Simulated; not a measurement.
A set of 12 reactions (substitution), with CCSD(T)/CBS values in kJ/mol:

```json
{"reaction": "`B/C=C\\[SiH](N)F` + `[SiH3][SeH]` → `B/C=C/[Se][SiH3]` + `N[SiH2]F`", "ΔE": "21.5"}
{"reaction": "`CC1(F)C=N1` + H₂Se → `FC1([SeH])C=N1` + CH₄", "ΔE": "26.5"}
{"reaction": "`C[SiH](C)S[SiH2]Cl` + `S[Si]S` → `CS[Si]S` + `C[SiH2]S[SiH2]Cl`", "ΔE": "62.2"}
{"reaction": "`B[SiH](B)CF` + `OC[SeH]` → `OC[Se]CF` + `B[SiH2]B`", "ΔE": "3.8"}
{"reaction": "`C[Si](O)(O)[SiH3]` + `CC(=N)S` → `C/N=C(\\C)S` + `O[SiH](O)[SiH3]`", "ΔE": "76.0"}
{"reaction": "`C=CC1(C)CO1` + `OB(O)Cl` → `C=COB(O)Cl` + `CC1CO1`", "ΔE": "49.9"}
{"reaction": "`N#CC(Cl)(Cl)Cl` + HBr → `ClC(Cl)(Cl)Br` + `C#N`", "ΔE": "22.2"}
{"reaction": "`CN1B[SiH2]1` + `N[SiH](N)O` → `CN[SiH](N)O` + `B1N[SiH2]1`", "ΔE": "22.8"}
{"reaction": "`CS[CH2][SnH3]` + NH₃ → `N[CH2][SnH3]` + CH₃SH", "ΔE": "53.8"}
{"reaction": "`CS[CH2][SnH3]` + HCl → `Cl[CH2][SnH3]` + CH₃SH", "ΔE": "32.5"}
{"reaction": "`CC#N` + `[GaH2][SeH]` → `C[Se][GaH2]` + `C#N`", "ΔE": "42.6"}
{"reaction": "`OC[SiH2][SeH]` + H₂S → `SC[SiH2][SeH]` + H₂O", "ΔE": "-59.7"}
```

Gas-phase electronic energies from the program, PBE0-D4/def2-TZVP geometries. CCSD(T)/CBS adds triple-zeta CCSD(T) − MP2 to the extrapolated MP2 energy (def2 sets, frozen cores). This one scheme is used for every species. Double bonds are as drawn, so ΔE can hold a change between cis and trans. Functionals use def2-TZVPP. B3LYP here is the variant with VWN-RPA as its local correlation; programs differ in this. def2 core potentials past Kr. For Br, Ga, Se, Sn outer-core shells are correlated without core-valence functions, which leaves a few kJ/mol of doubt a bond. Scalar relativity is left out up to krypton. Each species was taken in one conformer, which may not be the lowest.

(1) Give the mean, mean absolute and largest difference (level minus CCSD(T)/CBS, kJ/mol) for: PBE0-D4, B3LYP-D4, ωB97X-V, ωB97M-V, B2PLYP, r2SCAN, B3LYP, MP2/def2-TZVPP, SCS-MP2/def2-TZVPP, CCSD/def2-TZVPP, CCSD(T)/def2-TZVPP, HF/def2-QZVPP, MP2/def2-QZVPP, HF/CBS(def2). (An estimate is asked.)

The largest T1 diagnostic in the set is 0.015, for `S[Si]S` (customary mark 0.02).

CCSD(T)/CBS is a level of theory with its own doubt, and the functionals carry their triple-zeta basis error, so these figures describe this set and don't rank the functionals.

## Answers

(1) Computed: 
```csv
level,mean,mean absolute,largest
PBE0-D4,0.3,4.4,11.2
B3LYP-D4,-0.8,5.5,-11.4
ωB97X-V,0.2,5.0,11.5
ωB97M-V,1.0,4.1,8.2
B2PLYP,-1.0,5.5,10.7
r2SCAN,0.0,5.5,11.4
B3LYP,-1.5,8.8,18.2
MP2/def2-TZVPP,-0.2,4.2,-10.2
SCS-MP2/def2-TZVPP,-0.9,3.1,7.3
CCSD/def2-TZVPP,1.4,4.0,11.6
CCSD(T)/def2-TZVPP,0.6,2.6,10.1
HF/def2-QZVPP,2.1,11.7,22.2
MP2/def2-QZVPP,-0.5,4.1,-9.2
HF/CBS(def2),2.1,11.7,22.2
```

Wall times of runs on species here (2 to 15 atoms): PBE0-D4/def2-TZVPP single point (45 runs), 0.2 to 12 s each on 2 to 4 threads, plus one NVIDIA H100 GPU for 2 of the runs; wB97X-V/def2-TZVPP single point (45 runs), 0.45 to 28 s each on 2 to 4 threads, plus one NVIDIA H100 GPU for 2 of the runs; MP2/def2-QZVPP single point (31 runs), 7.5 to 48 s each on 2 to 4 threads, plus one NVIDIA H100 GPU for 2 of the runs; PBE0-D4/def2-TZVP vibrational analysis (32 runs), 0.8 s to 4.2 min each on 2 to 4 threads, plus one NVIDIA H100 GPU for 2 of the runs. They ran on various AMD EPYC, Arm Neoverse and Intel Xeon processors (where recorded). Some hosts and some GPUs were shared, and the program was a development build.
